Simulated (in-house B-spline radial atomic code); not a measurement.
# RPBE excitations of Rn VII (Rn6+)

Method: RPBE. Computed with a B-spline radial code for spherical atoms: linear response of the closed shell [Xe] 4f14 5d10 6s2 with the functional's adiabatic kernel; scalar-relativistic (spin-free one-electron X2C), finite nucleus, no spin-orbit coupling, no double excitations, S, P, D and F terms only; shells from n = 4 respond. Only terms of natural parity with L up to 3 were computed.

Spin-orbit coupling is strong here, so these LS terms don't match observed levels.

Command:
```bash
python run_td.py task.json out
```
Settings (radii: box in bohr, nucleus in fm):
```
Z                        86
electrons                80
configuration            [Xe] 4f14 5d10 6s2
hamiltonian              x2c
method                   rpbe,pbe
box_radius               14.35
rms_radius               5.6915
intervals                69
```

Time taken, with all properties: 4.7 s on 1 thread of Arm Neoverse N1, with other jobs on the host.

The lowest states, in the order of their Tamm-Dancoff energies; the method's threshold (minus the highest occupied level) is 84.79 eV. Labels give the largest channel, * marks a mixed state, and oscillator strengths are full-response dipole values. Semilocal kernels can invert the small singlet-triplet splittings of Rydberg terms. Energies in eV:

| state | full response | Tamm-Dancoff | oscillator strength |
| --- | --- | --- | --- |
| 6s → 6p 3P | 17.342 | 17.420 | - |
| 6s → 6p 1P | 21.012 | 21.544 | 1.72 |
| 6s → 5f 3F | 36.50 | 36.57 | - |
| 6s → 5f 1F | ? | ? | - |
| 6s → 6d 3D | 38.94 | 38.96 | - |
| 6s → 6d 1D | ? | ? | - |
| 6s → 7s 3S | 43.04 | 43.05 | - |
| 6s → 7s 1S | 43.88 | 43.93 | - |
| 5d → 6p 3P | 48.21 | 48.24 | - |
| 5d → 6p 3F | 48.48 | 48.51 | - |
| 5d → 6p 1F | 49.03 | 49.03 | - |
| 6s → 7p 3P | 50.09 | 50.10 | - |

**Question.** Where does 6s → 5f 1F lie?

**Answer.** At 37.90 eV in full response, 37.92 eV in Tamm-Dancoff.

**Question.** Where does 6s → 6d 1D lie?

**Answer.** At 39.88 eV in full response, 39.91 eV in Tamm-Dancoff.

**Question.** How large is the singlet-triplet splitting of 6s → 6p (P terms) in Tamm-Dancoff?

**Answer.** 4.12 eV, from the unrounded values.

**Question.** What polarisabilities and dispersion coefficient does the method give?

**Answer.** Dipole 4.666 bohr³, quadrupole 7.843 bohr⁵, C6 21.36 hartree·bohr⁶ for two such species.
